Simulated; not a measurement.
Ideal-gas functions of C$_{2}$H$_{4}$OSeSi, SMILES `O[SiH]1C=C1[SeH]` at 600 K and 1 bar, from a frequency run at PBE0-D4/def2-TZVP.

Molar mass 151.1 g/mol, point group C1 (symmetry number 1), electronic degeneracy 1, moments of inertia 60.723, 495.501, 527.67 u Å². Harmonic wavenumbers (cm⁻¹, unscaled): 118, 198, 212, 259, 298, 358, 405, 630, 757, 783, 830, 839, 865, 921, 1014, 1099, 1527, 2238, 2443, 3203, 3920.

Use S(trans) = R[1.5 ln M + 2.5 ln T − 1.1517]; rotational temperatures θ = 24.2544 K / I; S(rot) = R[ln(√π/σ · √(T³/θAθBθC)) + 1.5]; for each mode x = 1.438777 ν̃/T, S = R[x/(eˣ − 1) − ln(1 − e⁻ˣ)] and H = RT x/(eˣ − 1); 1 cm⁻¹ = 0.0119627 kJ/mol; R = 8.31446 J/(mol·K).

**Question.** By hand: the entropy, in J/(mol·K).

**Answer.** Translation 186.0. Rotation: θ = 0.3994, 0.0489, 0.046 K, giving 126.2. Vibration, mode by mode: 18.84, 14.59, 14.03, 12.41, 11.28, 9.83, 8.88, 5.63, 4.41, 4.20, 3.84, 3.78, 3.59, 3.23, 2.71, 2.31, 1.02, 0.25, 0.16, 0.03, 0.01, in all 125.0. Electronic 0.0. Sum 437.2 J/(mol·K).

**Question.** By hand: H − E and G − E in kJ/mol, counted from the electronic energy.

**Answer.** Zero-point energy ½ × 22917 × 0.0119627 = 137.1; thermal vibration 39.6; translation, rotation and pV give 4 RT = 20.0. H − E = 196.7 kJ/mol, and G − E = 196.7 − 600 × 437.2/1000 = -65.6 kJ/mol.

Vibration gives 29 % of the entropy, 18.8 J/(mol·K) of it from the mode under 150 cm⁻¹: soft modes count most, and the harmonic formula is weakest for them. The sum counts one conformer and one mirror image; others add a mixing term.

Wall times of runs on this molecule (9 atoms): PBE0-D4/def2-TZVP relaxation, 44 s; PBE0-D4/def2-TZVP vibrational analysis, 2.9 min. They ran on 4 threads of Arm Neoverse V1. The hosts were shared, and the program was a development build.
